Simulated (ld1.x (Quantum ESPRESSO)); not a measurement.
**Pseudopotential generation for Ce: RRKJ, PBE, fully relativistic.**

Ce (Z = 58), norm-conserving RRKJ (Kleinman–Bylander form), made with ld1.x (Quantum ESPRESSO) 7.5 (PBE, fully relativistic). Core [Kr] 4d10, reference 4f1 5s2 5p6 5d2 6s1 6p0. Waves: 5p (bound): rc 2.10 bohr; 5d (bound): rc 1.50 bohr; 4f (bound): rc 1.40 bohr; 5s (bound): rc 2.45 bohr. Local part: the s channel. Core correction: Bessel-smoothed model core, default radius (core density twice the valence density).

Open shells are filled in proportion to 2j + 1 (rel_dist='average').

Occupied shells without a wave of their own: 6s. They enter only through the test configuration that unscreens the potential, and ld1.x also counts them in the model core charge.

All-electron outer shells of the reference configuration (PBE, scalar-relativistic, ld1.x):

```json
{"shell": "4p", "level (eV)": "-209.44", "outermost node (bohr)": "0.33", "outermost maximum (bohr)": "0.62"}
{"shell": "4d", "level (eV)": "-108.85", "outermost node (bohr)": "0.31", "outermost maximum (bohr)": "0.66"}
{"shell": "5s", "level (eV)": "-39.00", "outermost node (bohr)": "0.75", "outermost maximum (bohr)": "1.37"}
{"shell": "5p", "level (eV)": "-21.75", "outermost node (bohr)": "0.81", "outermost maximum (bohr)": "1.55"}
{"shell": "4f", "level (eV)": "-3.79", "outermost node (bohr)": "–", "outermost maximum (bohr)": "0.71"}
{"shell": "6s", "level (eV)": "-3.19", "outermost node (bohr)": "1.83", "outermost maximum (bohr)": "3.87"}
{"shell": "5d", "level (eV)": "-2.11", "outermost node (bohr)": "0.92", "outermost maximum (bohr)": "2.23"}
{"shell": "6p", "level (eV)": "-1.05", "outermost node (bohr)": "2.18", "outermost maximum (bohr)": "5.22"}
```

What the tests gave:

```
Configuration tests : no test is counted, since the test run did not reproduce the reference configuration
```

A Bessel basis up to 400 Ry misses an occupied level by 0.30 Ry, so cutoffs and ghosts were not judged. The potential misses its own reference levels by up to 0.9 eV. ld1.x takes every shell without a wave as core, so the model core holds the 6s electrons as well and exchange and correlation see them twice. This cancels in the reference configuration, but the file is broken for other ones, and its errors say nothing about a proper core correction.

Generation and tests took about 14 s on one core of a shared server CPU.
